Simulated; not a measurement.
The cadmium ion Cd4+, 44 electrons, occupied as [Kr] 4d8. Calculated with a radial shooting solver on a logarithmic mesh with Libxc functionals: scalar-relativistic Kohn-Sham, PBE, spin-polarised, spherical densities, point nucleus; open shells are filled with parallel spins first (spin-orbit coupling, left out, can overturn this in heavy ions).

Radial electron density D(r) = 4 pi r^2 rho(r):

| r (bohr) | D(r) (e/bohr) | spin D(r) |
|---|---|---|
| 0.002982 | 8.618 | -0.0000967 |
| 0.003389 | 10.53 | -0.000118 |
| 0.003852 | 12.80 | -0.000143 |
| 0.004413 | 15.65 | -0.000174 |
| 0.005016 | 18.77 | -0.000209 |
| 0.005701 | 22.33 | -0.000247 |
| 0.006531 | 26.60 | -0.000294 |
| 0.007423 | 31.04 | -0.000341 |
| 0.008437 | 35.81 | -0.000392 |
| 0.009666 | 41.09 | -0.000448 |
| 0.01099 | 46.06 | -0.000500 |
| 0.01249 | 50.80 | -0.000549 |
| 0.01431 | 55.25 | -0.000595 |
| 0.01626 | 58.57 | -0.000628 |
| 0.01848 | 60.76 | -0.000647 |
| 0.02117 | 61.64 | -0.000643 |
| 0.02406 | 61.06 | -0.000597 |
| 0.02735 | 59.34 | -0.000475 |
| 0.03133 | 56.78 | -0.000172 |
| 0.03561 | 54.45 | 0.000443 |
| 0.04047 | 53.10 | 0.00169 |
| 0.04637 | 53.65 | 0.00432 |
| 0.0527 | 56.54 | 0.00902 |
| 0.0599 | 61.59 | 0.0174 |
| 0.06862 | 68.30 | 0.0326 |
| 0.07799 | 74.21 | 0.0560 |
| 0.08864 | 77.83 | 0.0916 |
| 0.1016 | 77.54 | 0.146 |
| 0.1154 | 73.09 | 0.216 |
| 0.1312 | 65.85 | 0.300 |
| 0.1503 | 58.00 | 0.400 |
| 0.1708 | 53.42 | 0.487 |
| 0.1942 | 53.28 | 0.547 |
| 0.2224 | 57.25 | 0.555 |
| 0.2528 | 61.78 | 0.491 |
| 0.2873 | 63.24 | 0.360 |
| 0.3292 | 58.60 | 0.180 |
| 0.3741 | 48.70 | 0.0353 |
| 0.4252 | 36.44 | -0.00786 |
| 0.4872 | 25.24 | 0.130 |
| 0.5537 | 19.24 | 0.456 |
| 0.6293 | 17.82 | 0.934 |
| 0.721 | 19.05 | 1.49 |
| 0.8195 | 20.04 | 1.90 |
| 0.9314 | 19.17 | 2.08 |
| 1.067 | 16.07 | 2.00 |
| 1.213 | 12.06 | 1.70 |
| 1.378 | 8.103 | 1.28 |
| 1.579 | 4.733 | 0.835 |
| 1.795 | 2.566 | 0.489 |
| 2.04 | 1.251 | 0.251 |
| 2.337 | 0.5123 | 0.105 |
| 2.656 | 0.1915 | 0.0392 |
| 3.019 | 0.06043 | 0.0121 |
| 3.459 | 0.01418 | 0.00268 |
| 3.931 | 0.002837 | 0.000496 |

D(r) has 4 maxima, at r = 0.0213, 0.0945, 0.281, 0.833 bohr, and minima at 0.0421, 0.182, 0.619 bohr, inside which lie 2.01, 11.12, 28.99 electrons.

Cost: the run behind this needed 0.18 s of wall time on one thread (processor not recorded).
